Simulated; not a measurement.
**Nudged elastic band run: ClF2H5NPZr**

Input file:

```yaml
crystal:
  periodic: [false, false, false]
  atoms:
    - { symbol: Zr, position_ang: [-0.345915, 0.44659, 0.081518] }
    - { symbol: "N", position_ang: [-0.339101, 0.484636, 2.093083] }
    - { symbol: H, position_ang: [-0.992068, 0.984, 2.674917] }
    - { symbol: H, position_ang: [0.310248, -0.002799, 2.688884] }
    - { symbol: F, position_ang: [1.45097, 0.163049, -0.488007] }
    - { symbol: F, position_ang: [-1.075632, 2.104756, -0.506519] }
    - { symbol: Cl, position_ang: [-1.723578, -1.333514, -0.744043] }
    - { symbol: P, position_ang: [1.903657, -3.828633, 1.219081] }
    - { symbol: H, position_ang: [0.631671, -3.706705, 0.617364] }
    - { symbol: H, position_ang: [2.479661, -2.729375, 0.543706] }
    - { symbol: H, position_ang: [1.568585, -3.107204, 2.388916] }
basis:
  gaussian: { orbitals: def2-SVP }
hamiltonian:
  xc: hf
neb:
  order_check: false
  images: 5
  f_tol: 0.05
  max_iterations: 60
  final_atoms:
    - { symbol: Zr, position_ang: [0.37209779, -0.37039972, -0.02272417] }
    - { symbol: "N", position_ang: [-0.2704946, -0.44892341, 2.35145359] }
    - { symbol: H, position_ang: [-0.86619287, -1.22226833, 2.60519025] }
    - { symbol: H, position_ang: [-0.77580097, 0.39699135, 2.5725912] }
    - { symbol: F, position_ang: [1.0697863, -0.31646333, -1.79464534] }
    - { symbol: F, position_ang: [0.94116027, 1.3481143, 0.5989352] }
    - { symbol: Cl, position_ang: [-1.97363813, -0.78452767, -0.39177704] }
    - { symbol: P, position_ang: [1.91306882, -2.38875946, 0.80136333] }
    - { symbol: H, position_ang: [0.87333345, -3.20431748, 1.31528434] }
    - { symbol: H, position_ang: [2.05381837, -3.06161916, -0.43119749] }
    - { symbol: H, position_ang: [0.53135957, -0.47302609, 2.96442614] }
  initial_path:
    images:
      - { positions_ang: [[-0.345915, 0.44659, 0.081518], [-0.339101, 0.484636, 2.093083], [-0.992068, 0.984, 2.674917], [0.310248, -0.002799, 2.688884], [1.45097, 0.163049, -0.488007], [-1.075632, 2.104756, -0.506519], [-1.723578, -1.333514, -0.744043], [1.903657, -3.828633, 1.219081], [0.631671, -3.706705, 0.617364], [2.479661, -2.729375, 0.543706], [1.568585, -3.107204, 2.388916]] }
      - { positions_ang: [[-0.23025501, 0.29957399, 0.05606518], [-0.22516254, 0.32055202, 2.2504304], [-0.95285199, 0.56263471, 2.81471031], [0.50034256, 0.08460592, 2.82456907], [1.5898923, 0.11058323, -0.54378849], [-1.02679311, 1.94525222, -0.55275259], [-1.54571592, -1.57045264, -0.77730214], [1.62415056, -3.38790468, 1.11157891], [0.47797092, -3.65503089, 0.59323402], [2.42768643, -2.73088164, 0.45563283], [1.2292338, -2.50413123, 2.3365225]] }
      - { positions_ang: [[-0.11459503, 0.15255799, 0.03061235], [-0.11122408, 0.15646803, 2.40777779], [-0.91363597, 0.14126942, 2.95450362], [0.69043712, 0.17201084, 2.96025415], [1.7288146, 0.05811745, -0.59956998], [-0.97795422, 1.78574844, -0.59898617], [-1.36785384, -1.80739128, -0.81056129], [1.34464413, -2.94717635, 1.00407682], [0.32427085, -3.60335678, 0.56910405], [2.37571186, -2.73238827, 0.36755967], [0.88988259, -1.90105847, 2.28412899]] }
      - { positions_ang: [[0.00106496, 0.00554198, 0.00515953], [0.00271438, -0.00761595, 2.56512519], [-0.87441996, -0.28009588, 3.09429693], [0.88053168, 0.25941576, 3.09593922], [1.86773689, 0.00565168, -0.65535147], [-0.92911532, 1.62624465, -0.64521976], [-1.18999177, -2.04432993, -0.84382043], [1.06513769, -2.50644803, 0.89657473], [0.17057077, -3.55168267, 0.54497407], [2.32373729, -2.73389491, 0.2794865], [0.55053139, -1.2979857, 2.23173549]] }
      - { positions_ang: [[0.12474257, -0.11977192, -0.00413504], [-0.08835528, -0.15471844, 2.49390132], [-0.8716776, -0.59415336, 2.93126137], [0.32842079, 0.30527429, 2.92148988], [1.60175336, -0.10171999, -1.03511609], [-0.30569013, 1.53353454, -0.23050144], [-1.45120722, -1.62439584, -0.6931393], [1.3477814, -2.46721851, 0.8648376], [0.404825, -3.43589428, 0.80174416], [2.23376432, -2.84313633, 0.04259183], [0.54414078, -1.02299917, 2.4759657]] }
      - { positions_ang: [[0.24842018, -0.24508582, -0.01342961], [-0.17942494, -0.30182092, 2.42267745], [-0.86893523, -0.90821085, 2.76822581], [-0.22369009, 0.35113282, 2.74704054], [1.33576983, -0.20909166, -1.41488072], [0.31773507, 1.44082442, 0.18421688], [-1.71242267, -1.20446175, -0.54245817], [1.63042511, -2.42798898, 0.83310046], [0.63907923, -3.32010588, 1.05851425], [2.14379134, -2.95237775, -0.19430283], [0.53775017, -0.74801263, 2.72019592]] }
      - { positions_ang: [[0.37209779, -0.37039972, -0.02272417], [-0.2704946, -0.44892341, 2.35145359], [-0.86619287, -1.22226833, 2.60519025], [-0.77580097, 0.39699135, 2.5725912], [1.0697863, -0.31646333, -1.79464534], [0.94116027, 1.3481143, 0.5989352], [-1.97363813, -0.78452767, -0.39177704], [1.91306882, -2.38875946, 0.80136333], [0.87333345, -3.20431748, 1.31528434], [2.05381837, -3.06161916, -0.43119749], [0.53135957, -0.47302609, 2.96442614]] }
```

Run as:

```bash
$ dft run input.yaml --threads 2 --pin off --max-ram 3072MiB --backend cpu --events-out ev --progress --plain --runs-dir out
```

Output, in part (warnings, iteration lines, the closing report on the highest movable image, with atoms numbered from 0):

```
NEB end point (image 0): max|allowed force component| = 7.467e-3 eV/Å (the criterion of neb.relax_end_points is 1.000e-2)
NEB end point (image 6): max|allowed force component| = 2.324e-2 eV/Å (the criterion of neb.relax_end_points is 1.000e-2)
NEB iter   1: max|band force component| = 3.134e1 eV/Å  barrier→ = 6.1146 eV  barrier← = 6.3914 eV  Δτ_max = 0.2000 Å  (283 SCF iters)
NEB iter   2: max|band force component| = 4.121e0 eV/Å  barrier→ = 2.7372 eV  barrier← = 3.0140 eV  Δτ_max = 0.2000 Å  (214 SCF iters)
NEB iter   3: max|band force component| = 3.078e0 eV/Å  barrier→ = 1.7261 eV  barrier← = 2.0028 eV  Δτ_max = 0.2000 Å  (202 SCF iters)
NEB iter   4: max|band force component| = 1.702e0 eV/Å  barrier→ = 0.9828 eV  barrier← = 1.2596 eV  Δτ_max = 0.2000 Å  (196 SCF iters)
NEB iter   5: max|band force component| = 9.640e-1 eV/Å  barrier→ = 0.6425 eV  barrier← = 0.9193 eV  Δτ_max = 0.1531 Å  (199 SCF iters)
NEB iter   6: max|band force component| = 5.381e-1 eV/Å  barrier→ = 0.6167 eV  barrier← = 0.8934 eV  Δτ_max = 0.0942 Å  (200 SCF iters)
NEB iter   7: max|band force component| = 8.403e-1 eV/Å  barrier→ = 0.5889 eV  barrier← = 0.8656 eV  CI = image 2  Δτ_max = 0.2000 Å  (197 SCF iters)
NEB iter   8: max|band force component| = 8.683e-1 eV/Å  barrier→ = 0.9776 eV  barrier← = 1.2543 eV  CI = image 2  Δτ_max = 0.1994 Å  (195 SCF iters)
NEB iter   9: max|band force component| = 1.187e0 eV/Å  barrier→ = 1.4028 eV  barrier← = 1.6795 eV  CI = image 2  Δτ_max = 0.1746 Å  (194 SCF iters)
NEB iter  10: max|band force component| = 1.207e0 eV/Å  barrier→ = 1.8623 eV  barrier← = 2.1391 eV  CI = image 2  Δτ_max = 0.0876 Å  (195 SCF iters)
NEB iter  11: max|band force component| = 9.721e-1 eV/Å  barrier→ = 1.9575 eV  barrier← = 2.2342 eV  CI = image 2  Δτ_max = 0.1424 Å  (198 SCF iters)
NEB iter  12: max|band force component| = 3.041e-1 eV/Å  barrier→ = 1.8981 eV  barrier← = 2.1749 eV  CI = image 2  Δτ_max = 0.1709 Å  (202 SCF iters)
NEB iter  13: max|band force component| = 2.030e-1 eV/Å  barrier→ = 1.8735 eV  barrier← = 2.1503 eV  CI = image 2  Δτ_max = 0.0464 Å  (196 SCF iters)
NEB iter  14: max|band force component| = 1.461e-1 eV/Å  barrier→ = 1.8674 eV  barrier← = 2.1441 eV  CI = image 2  Δτ_max = 0.0652 Å  (201 SCF iters)
NEB iter  15: max|band force component| = 6.642e-2 eV/Å  barrier→ = 1.8647 eV  barrier← = 2.1414 eV  CI = image 2  Δτ_max = 0.0222 Å  (200 SCF iters)
NEB iter  16: max|band force component| = 4.383e-2 eV/Å  barrier→ = 1.8637 eV  barrier← = 2.1404 eV  CI = image 2  Δτ_max = 0.0000 Å  (532 SCF iters)
Total energy: -30007.77547561 eV, -1102.7654087279 hartree
Atom 0 at     0.055704    -0.269742     0.113217 Å, force     0.012934     0.026763     0.014429 eV/Å
Atom 1 at     0.024227    -0.187636     2.275218 Å, force    -0.025766     0.018856    -0.003626 eV/Å
Atom 2 at    -0.810253    -0.369754     2.813037 Å, force    -0.021569    -0.016444    -0.018533 eV/Å
Atom 3 at     0.566730     0.500270     2.777435 Å, force     0.030695    -0.000961    -0.018420 eV/Å
Atom 4 at     1.754709     0.005222    -0.687946 Å, force    -0.044347    -0.006626     0.018479 eV/Å
Atom 5 at    -0.632971     1.479003    -0.170576 Å, force     0.012072    -0.032430     0.006205 eV/Å
Atom 6 at    -1.628884    -1.564796    -0.971034 Å, force     0.019033     0.017626     0.010705 eV/Å
Atom 7 at     1.345811    -2.825646     1.402616 Å, force     0.011739    -0.021197    -0.017258 eV/Å
Atom 8 at     0.338625    -3.450377     0.635794 Å, force     0.003704    -0.001445     0.008224 eV/Å
Atom 9 at     2.197582    -2.479723     0.329764 Å, force    -0.003673    -0.005000     0.006387 eV/Å
Atom 10 at     0.657219    -1.362021     2.051375 Å, force     0.005177     0.020859    -0.006591 eV/Å
Dipole moment:    -0.133036     0.244109     0.692234 e Å
```

The forces met the threshold. Neighbouring images differ by up to 1.8 eV, so the band resolves the path poorly. A vibrational analysis at the climbing image gives one clearly imaginary mode, 1765i cm⁻¹: a first-order saddle point. The orbitals stay closed-shell, which can raise the energy where a bond breaks towards radicals; this wasn't checked here.

Final band (atoms are numbered from 1 in the order of the input):

| image | path coordinate (Å) | energy (kcal/mol) | P8–H11 (Å) | Zr1–P8 (Å) | N2–H11 (Å) |
| --- | --- | --- | --- | --- | --- |
| 0 | 0.00 | 0.0 | 1.41 | 4.96 | 4.08 |
| 1 | 1.69 | 1.7 | 1.41 | 4.31 | 2.82 |
| 2 | 3.37 | 43.0 | 1.74 | 3.14 | 1.35 |
| 3 | 4.64 | 4.6 | 2.55 | 2.76 | 1.01 |
| 4 | 5.91 | -2.0 | 2.83 | 2.69 | 1.01 |
| 5 | 7.18 | -6.0 | 3.00 | 2.67 | 1.01 |
| 6 | 8.44 | -6.4 | 3.20 | 2.67 | 1.01 |

Time of the run: 3.7 min on 2 threads of Intel(R) Xeon(R) Platinum 8375C CPU @ 2.90GHz (Ice Lake) (shared host), peak memory 0.35 GiB.
